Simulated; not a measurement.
Reaction (redistribution): `N[SiH2]OBF` + `C[CH]([AlH2])CO` → `C[CH]([AlH2])BF` + `N[SiH2]OCO`

Computed with an electronic-structure code on PBE0-D4/def2-TZVP structures; ΔE is electronic, products minus reactants. CBS: MP2 limit from def2 TZ/QZ plus the TZ coupled-cluster correction, frozen cores. DFT in def2-TZVPP. Each species was taken in one conformer, which may not be the lowest.

```csv
level,ΔE (kcal/mol)
PBE0-D4,28.7
B2PLYP,30.6
PBE0,28.7
MP2/def2-QZVPP,31.8
```

(1) What does CCSD(T)/CBS give? (Estimate.)

Largest T1 diagnostic among the species: 0.012.

## Answers

(1) The calculation gave: +31.1 kcal/mol. The listed levels differ from it by -2.4, -0.5, -2.4, 0.7 kcal/mol.

From PBE to PBE0 (25 % exact exchange), in def2-TZVPP and without D4, ΔE moves by +1.2 kcal/mol. In def2-TZVPP, CCSD(T) changes the Hartree–Fock value by −2.0 kcal/mol (the triples alone add −0.5 kcal/mol) and MP2 changes it by −1.1 kcal/mol.

CCSD(T)/CBS has its own doubt, a few kJ/mol and more with outer-core shells, so smaller differences from it don't rank the levels.

Wall times of runs on species here (10 to 14 atoms): PBE0-D4/def2-TZVPP single point (4 runs), 2.3 to 3.6 s each; CCSD(T)/def2-TZVPP single point (4 runs), 93 s to 3.8 min each. They ran on 4 threads of various AMD EPYC and Arm Neoverse processors. The hosts were shared, and the program was a development build.
